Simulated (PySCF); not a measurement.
# A survey of $^{33}$S NMR shifts

How the numbers were obtained: GFN2-xTB structure, PBE0/pcSseg-1 with gauge-including orbitals, in PySCF 2.14.0 with density-fitted response routines (fast rotation and ring inversion assumed for equivalent nuclei, relativity neglected, gas phase, a single conformation).

Shieldings were converted by a linear fit to measured shifts: $^{33}$S (scatter 33.3 ppm rms vs sulfate, solution or neat liquid). Occasional misses reach two or three times the rms, and more in compound classes unlike the fitted ones.

Task: Give the $^{33}$S shifts of `[SiH3]Sc1cccs1`, `C=C1CC2(CSC2)S1`, `C#C[C@@H]1CS[SiH2]S1`, `C=C1CCC(=S)CS1`, `[SiH3]Sc1ccsc1`.

Result: 
| compound | environment | δ (ppm) |
| --- | --- | --- |
| [SiH3:1][S:2][c:3]1[cH:4][cH:5][cH:6][s:7]1 | S7: aromatic ring sulfur | -95 |
| [SiH3:1][S:2][c:3]1[cH:4][cH:5][cH:6][s:7]1 | S2: sulfur bonded to C, Si | -411 |
| [CH2:1]=[C:2]1[CH2:3][C:4]2([CH2:5][S:6][CH2:7]2)[S:8]1 | S8: sulfide sulfur | -77 |
| [CH2:1]=[C:2]1[CH2:3][C:4]2([CH2:5][S:6][CH2:7]2)[S:8]1 | S6: sulfide sulfur | -387 |
| [CH:1]#[C:2][C@@H:3]1[CH2:4][S:5][SiH2:6][S:7]1 | S7: sulfur bonded to C, Si, in a 5-membered ring | -345 |
| [CH:1]#[C:2][C@@H:3]1[CH2:4][S:5][SiH2:6][S:7]1 | S5: sulfur bonded to C, Si, in a 5-membered ring | -459 |
| [CH2:1]=[C:2]1[CH2:3][CH2:4][C:5](=[S:6])[CH2:7][S:8]1 | S6: thione sulfur | 601 |
| [CH2:1]=[C:2]1[CH2:3][CH2:4][C:5](=[S:6])[CH2:7][S:8]1 | S8: sulfide sulfur | -233 |
| [SiH3:1][S:2][c:3]1[cH:4][cH:5][s:6][cH:7]1 | S6: aromatic ring sulfur | -94 |
| [SiH3:1][S:2][c:3]1[cH:4][cH:5][s:6][cH:7]1 | S2: sulfur bonded to C, Si | -425 |

Task: Order these by $^{33}$S shift, lowest first.
A. C#Cc1ccc(C(=O)F)s1
B. C[Si@H]([SiH2]O[SiH3])S[SiH3]
C. Fc1ncsc1F
D. Fc1csc(F)n1

Result: B (-617 ppm, sulfur bonded to 2 Si), D (-127 ppm, aromatic ring sulfur), C (-85 ppm, aromatic ring sulfur), A (-36 ppm, aromatic ring sulfur).

Cost: 9 timed runs behind this (PBE0/pcSseg-1 NMR shielding; inputs of 8 to 19 atoms) needed 8.7 to 97 s of wall time each (median 22 s), on one thread of Arm Neoverse V1 or Arm Neoverse V2 (where recorded). Some hosts were shared, so the times are rough.
